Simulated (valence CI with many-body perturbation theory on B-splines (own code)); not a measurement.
Sg93+ in brief

Method: valence CI with perturbative core correlation (CI+MBPT): three valence electrons over a frozen Dirac-Fock core [Ne], radial functions for each j: 9 s, 9 p, 8 d, 6 f, 3 g, 1 h, with the one-electron correlation potential Σ1 (screened to all orders), the two-electron term Σ2, the three-electron term Σ3, Breit, model QED; selected single and double excitations, second order for the rest, scaled by the run's own slope (own B-spline code, finite nucleus).

No measured spectrum was set against this ion. As an estimate, large intervals hold to a few tenths of a per cent, small ones and those within an open d or f shell to about a per cent.

Levels are named by their leading jj configuration (3d3/2^4 stands for four electrons in 3d with j = 3/2), which in mixed levels can hold well under half, so a name can repeat and another be missing.

Rates and lifetimes use the calculated energies. Strong lines usually hold to 10 to 20 %, long lifetimes can be off by a factor of two.

(1) What is the ground level?

(2) How well does LS coupling describe the low levels?

(3) Among levels below 5330.5 eV, which E1 lines absorb most strongly from the ground level?

(4) What is the ionisation energy?

(5) Where does the other parity begin?

## Answers

(1) (3s^2 3p1/2) J=1/2, composition 100 % 3s²3p ²P°, g = 0.620.

(2) Among the lowest 20 levels the leading LS term, summed over configurations, holds 60 % on average. For single configurations the figures are 56 % in LS and 92 % in jj coupling. Terms mix most in the J = 5/2 level at 3631.1 eV, where the leading one holds 37 %.

(3) to (3s^2 3d3/2) J=3/2 at 0.4759 nm, f = 1.01; to (3s 3p1/2 3p3/2) J=1/2 at 0.4853 nm, f = 0.361; to (3s 3p1/2 3p3/2) J=3/2 at 0.4904 nm, f = 0.0739.

(4) 16828 eV; NIST lists 16800 ± 400 eV (theoretical).

(5) At (3s 3p1/2^2) J=1/2, 308.5 eV.

The run behind this took 27 s of wall time on one thread of Arm Neoverse N1. The host was shared with other jobs, which can slow a run.
